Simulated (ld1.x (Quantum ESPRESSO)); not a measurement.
**An all-electron radial function and its pseudo partner (Th (Z = 90))**

Columns: radius, all-electron u(r) and pseudo u(r) of the 7s shell (level -3.96 eV) of thorium in the configuration [Rn] 5f0 6d3 7s1 7p0; revPBE, scalar-relativistic, TM scheme, ld1.x (Quantum ESPRESSO) 7.5.

```csv
r (bohr),all-electron,pseudo
0.210,-0.0866,0.0113
0.420,0.0797,0.0235
0.630,0.1550,0.0377
0.840,-0.0542,0.0549
1.050,-0.2316,0.0764
1.260,-0.2774,0.1037
1.470,-0.2160,0.1380
1.680,-0.0958,0.1803
1.890,0.0440,0.2309
2.100,0.1786,0.2884
2.310,0.2954,0.3499
2.520,0.3896,0.4111
2.730,0.4609,0.4665
2.940,0.5114,0.5116
3.150,0.5440,0.5434
3.360,0.5616,0.5613
3.570,0.5670,0.5669
3.780,0.5626,0.5626
3.990,0.5507,0.5507
4.200,0.5329,0.5329
4.410,0.5107,0.5107
4.620,0.4856,0.4856
4.830,0.4585,0.4585
5.040,0.4304,0.4304
5.250,0.4020,0.4020
5.460,0.3738,0.3738
```

(1) How many radial nodes do the two functions have?

(2) At about which radius was the pseudo-wave matched?

(3) Where does each function peak?

(4) Is the pseudo-wave norm-conserving?

Answers

(1) The all-electron 7s function has n − l − 1 = 6 (the table is too coarse to show those close to the nucleus); the pseudo-wave has 0, since the states of the same l below it are removed with the core.

(2) 3.90 bohr. The columns agree to 0.0005 from 3.36 bohr on; several derivatives are matched, so the curves merge somewhat inside the radius.

(3) Outermost all-electron maximum near 3.57 bohr, pseudo maximum near 3.57 bohr (to the table’s step).

(4) Yes: the TM scheme keeps the norm inside the radius equal to the all-electron one, which fixes the energy derivative of the logarithmic derivative at the level.

Time and hardware: the calculation behind this needed 2.3 s (wall time) on one thread (processor not recorded).
